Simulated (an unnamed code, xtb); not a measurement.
# Ranking isomers of C4H5BClN

8 gas-phase structures of C4H5BClN, from a drawn sample of its isomers (lower ones may exist). Each was relaxed with GFN2-xTB:

A. `NC1=CBC(Cl)=C1`, a singlet
B. `NC1=CC(Cl)=CB1`, a singlet
C. `NC1=CBC=C1Cl`, a singlet
D. `NB1C=CC=C1Cl`, a singlet
E. `NC1=C(Cl)BC=C1`, a singlet
F. `NB1C=CC(Cl)=C1`, a singlet
G. `NC1=CC=C(Cl)B1`, a singlet
H. `NC1=C(Cl)C=CB1`, a singlet

Task: Make a reasoned guess at their ranking by r2SCAN-D4/def2-SVP single-point energy.

Result: Calculated order at r2SCAN-D4/def2-SVP: F (0.0), D (1.3), C (30.9), A (32.8), E (35.0), B (36.7), H (41.9), G (45.3) kcal/mol.

Energies above the lowest of each column, in kcal/mol; the last columns are at PBE0-D3(BJ)/def2-SVP geometries and were run for some of them only (a dash: not run or not comparable):

```json
{"structure": "F", "GFN2-xTB": "0.0", "HF/STO-3G": "0.6", "r2SCAN-D4/def2-SVP": "0.0", "PBE0-D3(BJ)/def2-SVP": "0.0", "CCSD(T)/def2-SVP + ΔMP2/def2-TZVPP": "0.0"}
{"structure": "D", "GFN2-xTB": "0.4", "HF/STO-3G": "0.0", "r2SCAN-D4/def2-SVP": "1.3", "PBE0-D3(BJ)/def2-SVP": "0.9", "CCSD(T)/def2-SVP + ΔMP2/def2-TZVPP": "1.1"}
{"structure": "C", "GFN2-xTB": "14.9", "HF/STO-3G": "40.7", "r2SCAN-D4/def2-SVP": "30.9", "PBE0-D3(BJ)/def2-SVP": "–", "CCSD(T)/def2-SVP + ΔMP2/def2-TZVPP": "–"}
{"structure": "A", "GFN2-xTB": "16.1", "HF/STO-3G": "41.8", "r2SCAN-D4/def2-SVP": "32.8", "PBE0-D3(BJ)/def2-SVP": "–", "CCSD(T)/def2-SVP + ΔMP2/def2-TZVPP": "–"}
{"structure": "E", "GFN2-xTB": "17.4", "HF/STO-3G": "39.1", "r2SCAN-D4/def2-SVP": "35.0", "PBE0-D3(BJ)/def2-SVP": "–", "CCSD(T)/def2-SVP + ΔMP2/def2-TZVPP": "–"}
{"structure": "B", "GFN2-xTB": "18.8", "HF/STO-3G": "49.3", "r2SCAN-D4/def2-SVP": "36.7", "PBE0-D3(BJ)/def2-SVP": "–", "CCSD(T)/def2-SVP + ΔMP2/def2-TZVPP": "–"}
{"structure": "H", "GFN2-xTB": "22.2", "HF/STO-3G": "46.9", "r2SCAN-D4/def2-SVP": "41.9", "PBE0-D3(BJ)/def2-SVP": "–", "CCSD(T)/def2-SVP + ΔMP2/def2-TZVPP": "–"}
{"structure": "G", "GFN2-xTB": "23.5", "HF/STO-3G": "48.9", "r2SCAN-D4/def2-SVP": "45.3", "PBE0-D3(BJ)/def2-SVP": "–", "CCSD(T)/def2-SVP + ΔMP2/def2-TZVPP": "–"}
```

CCSD(T)/def2-SVP + ΔMP2/def2-TZVPP puts F lowest of those it was run on; HF/STO-3G picks D. Some further structures that were screened fall inside this span and aren't listed. Flexible structures stand in one conformer each, not always the lowest. Frequencies (GFN2-xTB) were run for D, F alone. ΔMP2 is the change of the MP2 energy from the smaller to the larger basis.

Over these structures GFN2-xTB departs from r2SCAN-D4/def2-SVP by 6.7 kcal/mol on average once a common shift is removed. The r2SCAN-D4/def2-SVP energy: about 2.6 s on a shared host (unnamed code, xtb 6.7.1).

Hardware for the timed runs behind this: 2 threads of Intel Xeon Platinum 8259CL (Skylake/Cascade Lake). The machines were shared with other jobs.
